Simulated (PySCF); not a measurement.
One change at a time: excitation energies

Method: PySCF, TDDFT wB97X-D/def2-SVPD, vertical, gas phase, core orbitals frozen in the response, def2 core potentials past Kr. Geometries: PBE0-D3(BJ)/def2-SVP; one conformer of each isolated species. Triplets are in the Tamm–Dancoff approximation. Atoms past krypton carry core potentials; spin–orbit coupling is left out.

Parent: `[O]=[Tc](=[O])(=[O])[F]` (TcO3F), with lowest singlet excitation energy 4.18 eV, lowest triplet energy 3.77 eV, HOMO–LUMO gap 9.97 eV, LUMO energy -2.44 eV, mean static polarisability 44.3 au, HOMO energy -12.40 eV. Its spectrum: 296 nm (f 0.001 summed over 2 states); 267 nm (f 0.004 summed over 2 states); 254 nm (f 0.006 summed over 2 states); 224 nm (f 0.010); 224 nm (f 0.010).

Shifts from the parent:

```
            change                      SMILES  Δ S1 (eV)  Δ T1 (eV)  Δ gap (eV)  Δ LUMO (eV)  Δ α (au)  Δ HOMO (eV)
ligand: F to vinyl  C=[CH][Tc](=[O])(=[O])=[O]      -0.22      -0.36       -1.11        +0.39     +27.4        +1.50
  ligand: F to CCH   C#[C][Tc](=[O])(=[O])=[O]      -0.33      -0.37       -1.20        -0.01     +24.9        +1.19
    ligand: F to H     [H][Tc](=[O])(=[O])=[O]      -0.21      -0.21       -0.07        +0.10      +1.3        +0.17
  ligand: F to NH2   [NH2][Tc](=[O])(=[O])=[O]      -0.46      -0.42       -1.08        +0.56     +11.0        +1.64
   ligand: F to Cl    [O]=[Tc](=[O])(=[O])[Cl]      -0.17      -0.10       -0.36        -0.12     +14.6        +0.23
   ligand: F to Br    [O]=[Tc](=[O])(=[O])[Br]      -0.23      -0.19       -0.99        -0.08     +22.8        +0.91
   ligand: F to OH    [O]=[Tc](=[O])(=[O])[OH]      -0.07      -0.09       -0.17        +0.35      +5.3        +0.52
```

Problem. Predict the same shifts for this change: ligand: F to OMe (`C[O][Tc](=[O])(=[O])=[O]`).

Solution. Δ lowest singlet excitation energy -0.06 eV, Δ lowest triplet energy -0.10 eV, Δ HOMO–LUMO gap -0.34 eV, Δ LUMO energy +0.59 eV, Δ mean static polarisability +19.2 au, Δ HOMO energy +0.93 eV. Spectrum: 4.12 eV (f 0.000); 4.24 eV (f 0.000); 4.56 eV (f 0.002); 4.64 eV (f 0.009); 4.83 eV (f 0.005 summed over 3 states). S1 falls most with ligand: F to NH2 (-0.46 eV); all changes lower it. S1 is simply the lowest singlet of each species and needn't be the same kind of state throughout. Over these 8 changes the shifts of S1 and of the HOMO–LUMO gap correlate with r = 0.72.

Lowest levels of each derivative:
- `C=[CH][Tc](=[O])(=[O])=[O]`: 3.97 eV (f 0.002); 3.98 eV (f 0.000); 4.31 eV (f 0.000)
- `C#[C][Tc](=[O])(=[O])=[O]`: 3.86 eV (f 0.000 summed over 2 states); 3.98 eV (f 0.000); 4.21 eV (f 0.003 summed over 2 states)
- `C[O][Tc](=[O])(=[O])=[O]`: 4.12 eV (f 0.000); 4.24 eV (f 0.000); 4.56 eV (f 0.002)
- `[H][Tc](=[O])(=[O])=[O]`: 3.98 eV (f 0.000 summed over 2 states); 4.45 eV (f 0.000); 4.47 eV (f 0.005)
- `[NH2][Tc](=[O])(=[O])=[O]`: 3.73 eV (f 0.001); 4.00 eV (f 0.002); 4.31 eV (f 0.000)
- `[O]=[Tc](=[O])(=[O])[Cl]`: 4.02 eV (f 0.000 summed over 2 states); 4.39 eV (f 0.000); 4.46 eV (f 0.013)
- `[O]=[Tc](=[O])(=[O])[Br]`: 3.96 eV (f 0.000 summed over 2 states); 4.15 eV (f 0.000); 4.38 eV (f 0.028)
- `[O]=[Tc](=[O])(=[O])[OH]`: 4.11 eV (f 0.001); 4.23 eV (f 0.000); 4.55 eV (f 0.001)

Run times: 9 timed runs behind this (TDDFT wB97X-D/def2-SVPD; inputs of 5 to 9 atoms) took 9.7 s to 2.8 min of wall time each (median 82 s), on one thread (processor not recorded).
